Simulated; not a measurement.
Harmonic frequencies (cm⁻¹) at PBE0-D4/def2-TZVP from the program: 126, 151, 175, 213, 226, 288, 398, 431, 550, 615, 639, 662, 719, 737, 993, 1041, 1217, 1415, 1431, 3035, 3121, 3150, 3651, 3653.

Each molecule was computed in one conformer, which needn't be the lowest.

Task: Which molecule is it?
A. `C[N]=[W]([F])([Cl])([Cl])[Cl]`
B. `[OH][W]([OH])([OH])([F])([F])[Cl]`
C. `[OH][W]([OH])([OH])([OH])=[S]`
D. `[CH3][W](=[NH])(=[NH])[Cl]`

Result: D.

Wall times of runs on species here: PBE0-D4/def2-TZVP vibrational analysis (4 runs), 1.7 to 3.5 min each. They ran on 2 to 4 threads of AMD EPYC 7R13 (where recorded), plus one NVIDIA H100 GPU for 3 of the runs. Some shared hosts and GPUs; development build.
